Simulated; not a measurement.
Sg II, 105 electrons, occupied as [Rn] 5f14 6d3 7s2. Calculated with a radial shooting solver on a logarithmic mesh with Libxc functionals: scalar-relativistic Kohn-Sham, r2SCAN, spin-polarised, spherical densities, finite nucleus; open shells are filled with parallel spins first (spin-orbit coupling, left out, can overturn this in heavy ions); meta-GGA in the generalised Kohn-Sham scheme; Fermi nuclear charge, rms radius 5.97 fm (estimated from 0.836 A^(1/3) + 0.57 fm).

Local quantities along the radius. ELF = 1/(1 + alpha^2) is the electron localisation function; alpha = (tau - tau_W)/tau_unif compares the Pauli kinetic energy density with that of the uniform gas (summed over spins); -r V(r) is the screened charge that the Kohn-Sham potential of spin up presents (atomic units); 4 pi r^2 rho is in e/bohr. tau is taken from the large components.

| r (bohr) | ELF | alpha | -r V(r) | 4 pi r^2 rho |
|---|---|---|---|---|
| 0.0006463 | 1.000 | 0.01420 | 105.5 | 29.85 |
| 0.0007584 | 1.000 | 0.01561 | 105.4 | 35.87 |
| 0.0008829 | 1.000 | 0.01721 | 105.3 | 42.51 |
| 0.001036 | 1.000 | 0.01926 | 105.2 | 50.53 |
| 0.001216 | 1.000 | 0.02180 | 105.1 | 59.69 |
| 0.001416 | 0.999 | 0.02482 | 104.9 | 69.44 |
| 0.001661 | 0.999 | 0.02884 | 104.7 | 80.75 |
| 0.001934 | 0.999 | 0.03378 | 104.5 | 92.36 |
| 0.002269 | 0.998 | 0.04063 | 104.2 | 105.2 |
| 0.002663 | 0.998 | 0.04992 | 103.9 | 118.4 |
| 0.0031 | 0.996 | 0.06208 | 103.5 | 130.5 |
| 0.003638 | 0.994 | 0.08019 | 103.1 | 142.2 |
| 0.004235 | 0.989 | 0.1051 | 102.6 | 151.6 |
| 0.00497 | 0.980 | 0.1444 | 102.1 | 158.6 |
| 0.005833 | 0.960 | 0.2050 | 101.5 | 162.1 |
| 0.00679 | 0.920 | 0.2945 | 100.8 | 161.6 |
| 0.007968 | 0.837 | 0.4410 | 99.94 | 157.4 |
| 0.009276 | 0.703 | 0.6495 | 99.01 | 150.9 |
| 0.01089 | 0.529 | 0.9442 | 97.86 | 143.6 |
| 0.01277 | 0.390 | 1.250 | 96.62 | 138.7 |
| 0.01487 | 0.336 | 1.407 | 95.36 | 139.5 |
| 0.01745 | 0.366 | 1.316 | 93.84 | 148.4 |
| 0.02032 | 0.470 | 1.062 | 92.22 | 164.6 |
| 0.02384 | 0.612 | 0.7969 | 90.36 | 186.6 |
| 0.02798 | 0.717 | 0.6289 | 88.25 | 207.1 |
| 0.03257 | 0.752 | 0.5740 | 86.00 | 217.6 |
| 0.03822 | 0.713 | 0.6339 | 83.39 | 214.1 |
| 0.0445 | 0.592 | 0.8309 | 80.65 | 198.7 |
| 0.05222 | 0.422 | 1.171 | 77.48 | 179.8 |
| 0.06128 | 0.347 | 1.371 | 74.03 | 172.4 |
| 0.07134 | 0.423 | 1.168 | 70.72 | 182.8 |
| 0.08372 | 0.590 | 0.8332 | 67.00 | 204.3 |
| 0.09825 | 0.693 | 0.6657 | 62.97 | 215.7 |
| 0.1144 | 0.665 | 0.7095 | 58.88 | 202.4 |
| 0.1342 | 0.491 | 1.019 | 54.34 | 169.9 |
| 0.1563 | 0.337 | 1.404 | 49.88 | 145.6 |
| 0.1834 | 0.398 | 1.230 | 45.43 | 146.2 |
| 0.2152 | 0.606 | 0.8066 | 40.98 | 161.8 |
| 0.2505 | 0.707 | 0.6443 | 36.73 | 161.6 |
| 0.294 | 0.652 | 0.7298 | 32.29 | 131.8 |
| 0.3422 | 0.443 | 1.121 | 28.22 | 92.66 |
| 0.4016 | 0.286 | 1.579 | 24.30 | 66.73 |
| 0.4713 | 0.425 | 1.163 | 20.76 | 62.34 |
| 0.5487 | 0.615 | 0.7914 | 17.60 | 63.83 |
| 0.6439 | 0.635 | 0.7575 | 14.41 | 58.20 |
| 0.7496 | 0.557 | 0.8912 | 11.68 | 46.59 |
| 0.8796 | 0.478 | 1.045 | 9.303 | 34.23 |
| 1.032 | 0.468 | 1.067 | 7.420 | 24.82 |
| 1.202 | 0.496 | 1.008 | 6.012 | 18.03 |
| 1.41 | 0.495 | 1.010 | 4.849 | 12.24 |
| 1.642 | 0.438 | 1.133 | 3.992 | 8.017 |
| 1.927 | 0.364 | 1.321 | 3.305 | 5.033 |
| 2.261 | 0.348 | 1.370 | 2.802 | 3.250 |
| 2.632 | 0.395 | 1.237 | 2.428 | 2.180 |
| 3.089 | 0.456 | 1.093 | 2.104 | 1.354 |
| 3.596 | 0.435 | 1.139 | 1.816 | 0.7570 |
| 4.22 | 0.320 | 1.457 | 1.656 | 0.3366 |
| 4.952 | 0.153 | 2.350 | 1.264 | 0.1165 |
| 5.765 | 0.045 | 4.603 | 1.267 | 0.03250 |
| 6.765 | 0.007 | 11.93 | 1.163 | 0.006168 |
| 7.875 | 0.001 | 37.84 | 1.081 | 0.0009054 |

On this mesh the ELF has minima near r = 0.015, 0.061, 0.16, 0.40, 2.3 bohr, which separate the shells, and maxima near 0.033 (0.75), 0.098 (0.69), 0.25 (0.71), 0.64 (0.64), 1.2 (0.50), 3.1 (0.46).

The calculation behind this needed 0.53 s of wall time on one thread (processor not recorded).
